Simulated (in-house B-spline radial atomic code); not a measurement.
**Ionising Am+ with different functionals**

Computed with a B-spline radial code for spherical atoms: scalar-relativistic (spin-free X2C) Hamiltonian, Fermi nucleus of rms radius 5.9048 fm, spin-polarised at highest spin, spherical fractional occupations for the functionals, the average over the highest-spin determinants for Hartree-Fock. The ionisation energy is the difference of two self-consistent energies, [Rn] 5f7 7s1 → [Rn] 5f7, without Breit or QED terms; ε is the level of the shell that loses the electron (its least bound occupied spin orbital). There is no spin-orbit coupling in this Hamiltonian.

```tsv
method	rung	ΔSCF (eV)	-ε(7s) (eV)
Hartree-Fock	Hartree-Fock	10.88	10.94
HF fractional	Hartree-Fock	10.88	10.94
LDA VWN5	LDA	12.42	9.68
LDA PW92	LDA	12.42	9.68
LDA exchange-only	LDA	?	?
PBE	GGA	?	?
PBEsol	GGA	12.15	9.47
BLYP	GGA	12.17	9.34
RPBE	GGA	12.07	9.30
PW91	GGA	12.24	9.49
BP86	GGA	12.26	9.61
AM05	GGA	12.10	9.44
OLYP	GGA	11.79	9.00
TPSS	meta-GGA	11.86	9.23
SCAN	meta-GGA	12.12	9.63
r2SCAN	meta-GGA	11.89	9.49
revTPSS	meta-GGA	11.83	9.26
PBE0	global hybrid	11.92	9.91
B3LYP	global hybrid	12.10	9.87
TPSSh	global hybrid	11.77	9.44
BHandHLYP	global hybrid	11.69	10.30
r2SCAN0	global hybrid	11.77	10.00
B97-1	global hybrid	11.61	9.50
HSE06	range-separated hybrid	11.96	9.61
wB97X	range-separated hybrid	11.38	11.34
CAM-B3LYP	range-separated hybrid	11.98	10.89
LC-wPBE	range-separated hybrid	11.63	11.69
```

Task: What does PBE give?

Result: ΔSCF 12.19 eV, and -ε(7s) = 9.43 eV.

Task: What does LDA exchange-only give?

Result: ΔSCF 11.77 eV, and -ε(7s) = 9.08 eV.

Task: Among the functionals, which spreads more, the ΔSCF values or the orbital energies?

Result: The orbital energies: ΔSCF values span about 1.04 eV and the orbital energies 2.70 eV.

Task: How do they compare with the NIST value?

Result: NIST lists 11.7 eV ± 0.4 (semi-empirical, ground level to ground level). Errors run from -0.82 to +0.72 eV; BHandHLYP is closest (-0.01 eV), though others lie within the uncertainty of it, and part of that can be cancellation, since the calculations leave out spin-orbit coupling, Breit-QED terms, multiplet and fine-structure energies. Hartree-Fock also lacks correlation.

Cost: 27 timed runs behind this took 0.51 to 8.7 s of wall time each (median 0.91 s), on one thread (processor not recorded).
